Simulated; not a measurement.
Someone proposes this structure and relaxes it. Al(Me)2(OSi(OH)3), ligands placed rigidly round Al1: trigonal pyramidal.

```xyz
17

Al     0.5064     0.8082     1.4563
C      2.1978     0.8082     0.3994
H      2.9050     0.0673     0.7889
H      2.7132     1.7694     0.3937
H      2.0065     0.5291    -0.6425
C     -0.3410     2.2761     0.3971
H     -1.2957     1.9492    -0.0283
H      0.2899     2.6247    -0.4236
H     -0.5489     3.1534     1.0147
O     -0.2056    -0.4251     0.5664
Si    -0.9228    -1.6155    -0.2806
O     -0.1613    -3.0059     0.0589
O     -0.8646    -1.2502    -1.8658
O     -2.4849    -1.7966     0.1251
H     -0.6885    -3.7236     0.3949
H     -0.0152    -1.0734    -2.2592
H     -3.0903    -1.0955    -0.0953
```
Charge 0, spin multiplicity 1.

Problem. Describe the outcome of relaxing it with PBE0/def2-SVP, restricted.

Solution. After 52 energy evaluations the energy has fallen by 62.8 kcal/mol and the intended bonds are there, in a shape that is trigonal planar. The end point (C1): very flat minimum (lowest mode 12 cm⁻¹; its symmetry is not resolved).

Final distances Al1–C2 1.949 Å, Al1–C6 1.951 Å, Al1–O10 1.723 Å; angles at Al1 116, 118, 126°.

Another start of this set ends 0.20 kcal/mol lower at this level (trigonal planar; that end against this one: another conformation or arrangement; C1). Bonds are judged by distance (1.2 times the sum of covalent radii, 1.32 for bridging hydrogen, 1.5 where pieces are held stiffly; atoms across a flat four-ring of two O, N, S or halogen bridges, and doubly bridged s-block atoms, are not joined).
